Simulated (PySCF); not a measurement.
Members of one series of related molecules.

All values: PBE0/pcSseg-1 (PySCF) at GFN2-xTB geometries, gas phase, one conformer each.

(1) Rank by LUMO energy, highest first.
A. `C1[SiH2]C[Si]1([SiH2]CC#C)F`
B. `C#C/C=C/[Si]1(F)C[SiH2]C1`
C. `C#CCC[Si]1(CF)C[SiH2]C1`
D. `C#CCC[Si@]1(F)C[SiH2][SiH2]1`
E. `C1[SiH2]C[Si]1(CSCC#C)F`
F. `C#CCC[Si@]1(F)C[SiH2]C1=O`

(2) Rank by dipole moment, highest first.
A. `[CH2:1]=[CH:2][CH2:3][CH2:4][Si:5]1([F:6])[CH2:7][SiH2:8][CH2:9]1` with C1–C2–C3–C4 -120°, C2–C3–C4–Si5 -177°, C3–C4–Si5–F6 59°
B. `[CH:1]#[C:2][CH2:3][S:4][CH2:5][Si:6]1([F:7])[CH2:8][SiH2:9][CH2:10]1` with C2–C3–S4–C5 -61°, C3–S4–C5–Si6 176°, S4–C5–Si6–F7 179°
C. `[CH:1]#[C:2][CH2:3][CH2:4][Si@:5]1([F:6])[CH2:7][SiH2:8][C:9]1=[O:10]` with C2–C3–C4–Si5 180°, C3–C4–Si5–F6 -64°
D. `[CH:1]#[C:2][CH2:3][CH2:4][C:5]1([F:6])[CH2:7][SiH2:8][CH2:9]1` with C2–C3–C4–C5 179°, C3–C4–C5–F6 -55°, C4–C5–C7–Si8 108°, C5–C7–Si8–C9 10°, C7–Si8–C9–C5 -10°, C4–C5–C9–Si8 -110°
E. `[CH:1]#[C:2][CH2:3][CH2:4][Si:5]1([CH2:6][F:7])[CH2:8][SiH2:9][CH2:10]1` with C2–C3–C4–Si5 57°, C3–C4–Si5–C6 37°, C4–Si5–C6–F7 47°

(3) Rank by the lowest IAO charge on any atom, lowest value first.
A. `C#CCCC1(F)C[SiH2]C1`
B. `C#CCCO[Si]1(F)C[SiH2]C1`
C. `C#CCC[Si]1(CF)C[SiH2]C1`
D. `C#CCC[Si]1(F)CCC1`
E. `C1[Si](F)(C[SiH2]1)/C=C/C#C`

Results:

(1) C (0.24 eV), E (-0.27 eV), A (-0.60 eV), D (-1.03 eV), B (-1.69 eV), F (-2.29 eV).

(2) C (3.05 D), D (1.81 D), A (1.63 D), B (1.27 D), E (1.05 D).

(3) B (-0.889 e), E (-0.867 e), C (-0.840 e), D (-0.581 e), A (-0.564 e).

All values together:

```json
{"SMILES": "C#CCC[Si]1(F)C[SiH2]C1", "change": "parent", "formula": "C6H11FSi2", "μ (D)": "1.72", "HOMO (eV)": "-7.59", "LUMO (eV)": "0.38", "lowest IAO charge (e)": "-0.865 (C)", "highest IAO charge (e)": "+1.326 (Si)", "lowest Hirshfeld charge (e)": "-0.265 (C)", "highest Hirshfeld charge (e)": "+0.462 (Si)"}
{"SMILES": "C#CCC[Si@]1(F)C[SiH2][SiH2]1", "change": "C replaced by Si", "formula": "C5H11FSi3", "μ (D)": "1.71", "HOMO (eV)": "-7.43", "LUMO (eV)": "-1.03", "lowest IAO charge (e)": "-0.842 (C)", "highest IAO charge (e)": "+1.077 (Si)", "lowest Hirshfeld charge (e)": "-0.261 (C)", "highest Hirshfeld charge (e)": "+0.375 (Si)"}
{"SMILES": "C#C[SiH2]C[Si]1(F)C[SiH2]C1", "change": "C replaced by Si", "formula": "C5H11FSi3", "μ (D)": "1.96", "HOMO (eV)": "-7.86", "LUMO (eV)": "-0.05", "lowest IAO charge (e)": "-0.870 (C)", "highest IAO charge (e)": "+1.326 (Si)", "lowest Hirshfeld charge (e)": "-0.265 (C)", "highest Hirshfeld charge (e)": "+0.459 (Si)"}
{"SMILES": "C=CCC[Si]1(F)C[SiH2]C1", "change": "H2 added to a C-C multiple bond", "formula": "C6H13FSi2", "μ (D)": "1.63", "HOMO (eV)": "-7.43", "LUMO (eV)": "0.31", "lowest IAO charge (e)": "-0.868 (C)", "highest IAO charge (e)": "+1.328 (Si)", "lowest Hirshfeld charge (e)": "-0.265 (C)", "highest Hirshfeld charge (e)": "+0.465 (Si)"}
{"SMILES": "C#CCCC1(F)C[SiH2]C1", "change": "Si replaced by C", "formula": "C7H11FSi", "μ (D)": "1.81", "HOMO (eV)": "-7.69", "LUMO (eV)": "0.24", "lowest IAO charge (e)": "-0.564 (C)", "highest IAO charge (e)": "+0.734 (Si)", "lowest Hirshfeld charge (e)": "-0.176 (C)", "highest Hirshfeld charge (e)": "+0.352 (Si)"}
{"SMILES": "C#CCSC[Si]1(F)C[SiH2]C1", "change": "S inserted into a C-C bond", "formula": "C6H11FSSi2", "μ (D)": "1.27", "HOMO (eV)": "-6.79", "LUMO (eV)": "-0.27", "lowest IAO charge (e)": "-0.868 (C)", "highest IAO charge (e)": "+1.342 (Si)", "lowest Hirshfeld charge (e)": "-0.264 (C)", "highest Hirshfeld charge (e)": "+0.459 (Si)"}
{"SMILES": "C#CCC[Si]1(F)CCC1", "change": "Si replaced by C", "formula": "C7H11FSi", "μ (D)": "1.71", "HOMO (eV)": "-7.67", "LUMO (eV)": "0.82", "lowest IAO charge (e)": "-0.581 (C)", "highest IAO charge (e)": "+1.311 (Si)", "lowest Hirshfeld charge (e)": "-0.212 (F)", "highest Hirshfeld charge (e)": "+0.468 (Si)"}
{"SMILES": "C#C/C=C/[Si]1(F)C[SiH2]C1", "change": "C-C bond made double", "formula": "C6H9FSi2", "μ (D)": "1.67", "HOMO (eV)": "-7.38", "LUMO (eV)": "-1.69", "lowest IAO charge (e)": "-0.867 (C)", "highest IAO charge (e)": "+1.335 (Si)", "lowest Hirshfeld charge (e)": "-0.263 (C)", "highest Hirshfeld charge (e)": "+0.462 (Si)"}
{"SMILES": "C#CC[SiH2][Si]1(F)C[SiH2]C1", "change": "C replaced by Si", "formula": "C5H11FSi3", "μ (D)": "1.34", "HOMO (eV)": "-7.45", "LUMO (eV)": "-0.60", "lowest IAO charge (e)": "-0.850 (C)", "highest IAO charge (e)": "+1.062 (Si)", "lowest Hirshfeld charge (e)": "-0.263 (C)", "highest Hirshfeld charge (e)": "+0.375 (Si)"}
{"SMILES": "C#CCC[Si@]1(F)C[SiH2]C1=O", "change": "CH2 replaced by C=O", "formula": "C6H9FOSi2", "μ (D)": "3.05", "HOMO (eV)": "-6.27", "LUMO (eV)": "-2.29", "lowest IAO charge (e)": "-0.862 (C)", "highest IAO charge (e)": "+1.242 (Si)", "lowest Hirshfeld charge (e)": "-0.261 (C)", "highest Hirshfeld charge (e)": "+0.453 (Si)"}
{"SMILES": "C#CCCO[Si]1(F)C[SiH2]C1", "change": "O inserted into a C-Si bond", "formula": "C6H11FOSi2", "μ (D)": "1.21", "HOMO (eV)": "-7.95", "LUMO (eV)": "0.48", "lowest IAO charge (e)": "-0.889 (C)", "highest IAO charge (e)": "+1.498 (Si)", "lowest Hirshfeld charge (e)": "-0.265 (C)", "highest Hirshfeld charge (e)": "+0.499 (Si)"}
{"SMILES": "C#CCC[Si]1(CF)C[SiH2]C1", "change": "CH2 inserted into a Si-F bond", "formula": "C7H13FSi2", "μ (D)": "1.05", "HOMO (eV)": "-7.50", "LUMO (eV)": "0.24", "lowest IAO charge (e)": "-0.840 (C)", "highest IAO charge (e)": "+1.042 (Si)", "lowest Hirshfeld charge (e)": "-0.262 (C)", "highest Hirshfeld charge (e)": "+0.393 (Si)"}
```

Conformers: `[CH:1]#[C:2][CH2:3][CH2:4][Si:5]1([F:6])[CH2:7][SiH2:8][CH2:9]1` with C2–C3–C4–Si5 66°, C3–C4–Si5–F6 58°; `[CH:1]#[C:2][CH2:3][CH2:4][Si@:5]1([F:6])[CH2:7][SiH2:8][SiH2:9]1` with C2–C3–C4–Si5 -61°, C3–C4–Si5–F6 -61°; `[CH:1]#[C:2][SiH2:3][CH2:4][Si:5]1([F:6])[CH2:7][SiH2:8][CH2:9]1` with C2–Si3–C4–Si5 178°, Si3–C4–Si5–F6 -57°; `[CH2:1]=[CH:2][CH2:3][CH2:4][Si:5]1([F:6])[CH2:7][SiH2:8][CH2:9]1` with C1–C2–C3–C4 -120°, C2–C3–C4–Si5 -177°, C3–C4–Si5–F6 59°; `[CH:1]#[C:2][CH2:3][CH2:4][C:5]1([F:6])[CH2:7][SiH2:8][CH2:9]1` with C2–C3–C4–C5 179°, C3–C4–C5–F6 -55°, C4–C5–C7–Si8 108°, C5–C7–Si8–C9 10°, C7–Si8–C9–C5 -10°, C4–C5–C9–Si8 -110°; `[CH:1]#[C:2][CH2:3][S:4][CH2:5][Si:6]1([F:7])[CH2:8][SiH2:9][CH2:10]1` with C2–C3–S4–C5 -61°, C3–S4–C5–Si6 176°, S4–C5–Si6–F7 179°; `[CH:1]#[C:2][CH2:3][CH2:4][Si:5]1([F:6])[CH2:7][CH2:8][CH2:9]1` with C2–C3–C4–Si5 -63°, C3–C4–Si5–F6 -59°; `[CH:1]#[C:2]/[CH:3]=[CH:4]/[Si:5]1([F:6])[CH2:7][SiH2:8][CH2:9]1` with C3–C4–Si5–F6 -178°; `[CH:1]#[C:2][CH2:3][SiH2:4][Si:5]1([F:6])[CH2:7][SiH2:8][CH2:9]1` with C2–C3–Si4–Si5 -59°, C3–Si4–Si5–F6 -62°; `[CH:1]#[C:2][CH2:3][CH2:4][Si@:5]1([F:6])[CH2:7][SiH2:8][C:9]1=[O:10]` with C2–C3–C4–Si5 180°, C3–C4–Si5–F6 -64°; `[CH:1]#[C:2][CH2:3][CH2:4][O:5][Si:6]1([F:7])[CH2:8][SiH2:9][CH2:10]1` with C2–C3–C4–O5 -178°, C3–C4–O5–Si6 -167°, C4–O5–Si6–F7 48°; `[CH:1]#[C:2][CH2:3][CH2:4][Si:5]1([CH2:6][F:7])[CH2:8][SiH2:9][CH2:10]1` with C2–C3–C4–Si5 57°, C3–C4–Si5–C6 37°, C4–Si5–C6–F7 47°.

Task: Give the shifts from the parent, `C#CCC[Si]1(F)C[SiH2]C1`.

Result: 
| SMILES | change in μ (D) | change in HOMO (eV) | change in LUMO (eV) |
| --- | --- | --- | --- |
| C#CCC[Si@]1(F)C[SiH2][SiH2]1 | -0.01 | +0.16 | -1.41 |
| C#C[SiH2]C[Si]1(F)C[SiH2]C1 | +0.24 | -0.27 | -0.43 |
| C=CCC[Si]1(F)C[SiH2]C1 | -0.09 | +0.16 | -0.07 |
| C#CCCC1(F)C[SiH2]C1 | +0.09 | -0.10 | -0.14 |
| C#CCSC[Si]1(F)C[SiH2]C1 | -0.45 | +0.80 | -0.65 |
| C#CCC[Si]1(F)CCC1 | -0.01 | -0.08 | +0.44 |
| C#C/C=C/[Si]1(F)C[SiH2]C1 | -0.05 | +0.21 | -2.07 |
| C#CC[SiH2][Si]1(F)C[SiH2]C1 | -0.38 | +0.14 | -0.98 |
| C#CCC[Si@]1(F)C[SiH2]C1=O | +1.33 | +1.32 | -2.67 |
| C#CCCO[Si]1(F)C[SiH2]C1 | -0.51 | -0.36 | +0.10 |
| C#CCC[Si]1(CF)C[SiH2]C1 | -0.67 | +0.09 | -0.14 |

Timing: 12 timed runs behind this (PBE0/pcSseg-1 NMR shielding; inputs of 18 to 23 atoms) took 66 s to 4.6 min of wall time each (median 2.2 min), on one thread of various Arm Neoverse and Intel Xeon processors. The hosts were shared with other jobs, which can slow a run.
